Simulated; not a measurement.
Pa4+, 87 electrons, occupied as [Hg] 5f1 6p5 7p1 (not the ground configuration).

Calculated with a radial shooting solver on a logarithmic mesh with Libxc functionals: Dirac Kohn-Sham, PW91, spin-unpolarised, spherical densities, point nucleus; open shells fill j = l - 1/2 first.

Energy parts (hartree):
part                       energy
total                 -27300.6851
kinetic                33309.8150
electron-nucleus      -70206.1038
Hartree                10065.5064
exchange-correlation    -469.9027

Orbitals (lengths in bohr, moments of r in powers of bohr):
orbital  occ.  eigenvalue (hartree)      <r>
1s1/2       2             -4146.985  0.01386
2s1/2       2             -772.5346  0.05744
2p1/2       2             -744.5572  0.04660
2p3/2       4             -611.2158  0.05669
3s1/2       2             -195.4394   0.1495
3p1/2       2             -182.7660   0.1406
3p3/2       4             -152.1320   0.1588
3d3/2       4             -132.0514   0.1370
3d5/2       6             -125.8043   0.1424
4s1/2       2             -50.60514   0.3256
4p1/2       2             -44.92260   0.3242
4p3/2       4             -36.97984   0.3605
4d3/2       4             -27.92577   0.3578
4d5/2       6             -26.46158   0.3688
4f5/2       6             -14.57526   0.3596
4f7/2       8             -14.19775   0.3650
5s1/2       2             -12.36885   0.6820
5p1/2       2             -10.18534   0.7107
5p3/2       4              -8.33062   0.7893
5d3/2       4              -5.13756   0.8867
5d5/2       6              -4.86206   0.9143
5f5/2       1              -1.57365    1.344
5f7/2       0              -1.54097    1.368
6s1/2       2              -3.14343    1.468
6p1/2       2              -2.48337    1.612
6p3/2       3              -2.13299    1.794
6d3/2       0              -1.30954    2.291
6d5/2       0              -1.27010    2.355
7s1/2       0              -1.17661    3.045
7p1/2       1              -0.97907    3.409
7p3/2       0              -0.89418    3.705

The highest occupied level is 7p1/2 at -26.642 eV. The configuration is held as typed, so some empty levels lie below it. Summed over all electrons, <r^2> = 55.83 bohr^2, which gives a Langevin (diamagnetic) susceptibility term of -44.2 x 10^-6 cm^3/mol. The density falls to 0.001 e/bohr^3 at r = 4.35 bohr.

Run time: the calculation behind this needed 0.32 s (wall time) on one thread (processor not recorded).
